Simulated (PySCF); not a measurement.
Bonds: B1-N2, N2-C3, C3-C4, C3-C5, C3-C6. B1 carries H18, H19, H20; N2 carries H7, H8; C4 carries H9, H10, H11; C5 carries H12, H13, H14; C6 carries H15, H16, H17.

Geometry: PBE0-D3(BJ)/def2-SVP; GIAO shifts from PySCF, gas phase, non-relativistic, averaged over equivalent atoms.

At KT2/pcSseg-1 (172 basis functions, 89 s wall time on 1 thread of an AMD EPYC, shared host):
```
                             atoms  δ (ppm)
                                B1    -26.9
                                N2     94.5
                                C3     53.9
                          C4/C5/C6     29.5
                             H7/H8     2.74
                       H18/H19/H20     2.06
H9/H10/H11/H12/H13/H14/H15/H16/H17     1.26
```

Scale: ¹¹B (σref 99.90) vs BF3·OEt2; ¹⁵N (σref 264.30) vs NH3; TMS for ¹³C (σref 183.22) and ¹H (σref 31.18) (reference shieldings calculated alike).

Q: Predict the values at PBE0/pcSseg-1 on the same geometry.

A: 
```csv
atoms,δ at PBE0/pcSseg-1,change
B1,-27.4,-0.5
N2,89.0,-5.5
C3,51.3,-2.6
C4/C5/C6,29.5,+0.0
H7/H8,2.52,-0.22
H18/H19/H20,1.93,-0.13
H9/H10/H11/H12/H13/H14/H15/H16/H17,1.22,-0.04
```

Shifts are taken against calculated references (same method and geometry level): ¹¹B (σref 100.73) vs BF3·OEt2; NH3 for ¹⁵N (σref 265.67); ¹³C (σref 184.41) and ¹H (σref 31.27) against TMS.

The largest change is at N2 (nitrogen bonded to C, B, 2 H). Cost: 172 basis functions, 74 s wall time on 1 thread of an AMD EPYC, shared host.

The averaged H atoms aren't alike in the static structure (σ from 29 to 31 ppm); the average presumes fast exchange among these sites. Experimental scales use liquid or dissolved standards, which lie at an offset from isolated NH3 (liquid NH3: subtract about 20 ppm).
